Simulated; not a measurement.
## What each rung costs, and what it gives

Saddle point of CF7Si, doublet (SiF₄ ([F][Si]([F])([F])[F]) + CF₃ ([F][C]([F])[F]) → CF₄ ([F][C]([F])([F])[F]) + SiF₃ ([F][Si]([F])[F]); bonds formed: F1–C6; bonds broken: F1–Si2), PBE0-D4/def2-TZVP structure:

| atom | x (Å) | y (Å) | z (Å) |
| --- | --- | --- | --- |
| F1 | -0.5983 | -0.1377 | 0.1752 |
| Si2 | -0.3738 | 0.4969 | -1.5894 |
| F3 | 0.7255 | -0.5779 | -1.9716 |
| F4 | -1.1147 | 0.8528 | -2.9525 |
| F5 | 0.3872 | 1.8180 | -1.1608 |
| C6 | 0.1305 | -0.5487 | 1.6446 |
| F7 | 0.1382 | -1.8422 | 1.6856 |
| F8 | 1.3190 | -0.0397 | 1.6055 |
| F9 | -0.6134 | -0.0215 | 2.5634 |

Barriers are electronic and count from the start structure reached by relaxing down the imaginary mode. Spin–orbit coupling is left out.

Computed with an electronic-structure code (basis: as named in each row); correlated methods freeze the cores; orbitals are unrestricted. B3LYP uses VWN-RPA correlation. Extrapolation: Hartree–Fock as exp(−7.88 √X), correlation as X^−2.97.

Times are rough, for one single point on 4 threads of a shared host (AMD EPYC 7R13), with one NVIDIA H100 (or a share of it) where marked.

The estimate by CCSD(T) at an estimated basis limit (MP2 extrapolated from triple and quadruple zeta, plus CCSD(T) − MP2 in triple zeta) is 3.123 eV.

```tsv
method	basis	time (s)	barrier (eV)	method less estimate
HF	STO-3G	under 1	2.422	-0.701
PBE-D4	STO-3G	under 1	0.549	-2.574
SPW92	def2-SVP	under 1	1.531	-1.592
PBE-D4	def2-SVP	2	1.782	-1.341
B3LYP-D4	6-31G	2	1.305	-1.819
PBE0-D4	def2-SVP	2	2.257	-0.866
SPW92	def2-TZVPP	3	1.929	-1.195
PBE-D4	def2-TZVPP	4	2.189	-0.934
BLYP-D4	def2-TZVPP	4	2.298	-0.825
PBE0-D4	def2-TZVPP	8	2.667	-0.456
B3LYP-D4	def2-TZVPP	8	2.666	-0.457
wB97M-V	def2-SVP	8	2.406	-0.717
MP2	def2-QZVPP	8 (H100)	3.207	0.084
r2SCAN-D4	def2-TZVPP	8	2.529	-0.594
BHLYP-D4	def2-TZVPP	10	3.210	0.087
CAM-B3LYP-D4	def2-TZVPP	11	2.863	-0.260
CCSD(T)	def2-SVP	12 (H100)	2.858	-0.265
B97M-V	def2-TZVPP	13	2.622	-0.501
r2SCAN0-D4	def2-TZVPP	13	2.888	-0.236
B2PLYP	def2-TZVPP	13	2.905	-0.219
RPA on PBE	def2-TZVPP	13	2.865	-0.258
PBE-QIDH	def2-TZVPP	15	3.099	-0.024
wB97X-V	def2-TZVPP	16	2.944	-0.179
wB97M-V	def2-TZVPP	20	2.820	-0.303
CCSD(T)	def2-TZVPP	53 (H100)	3.139	0.016
```

All methods are single points on the PBE0-D4 structures.

T1 diagnostic: at most 0.018. ⟨S²⟩ of the unrestricted Hartree–Fock references: 0.75 to 0.80 (a pure state has 0.75). The unrestricted reference is spin-contaminated, which hurts MP2 most.

Radical steps of this kind take place in plasma deposition and etching.

Labels in which every atom is bracketed show which atoms are joined, not bond orders.
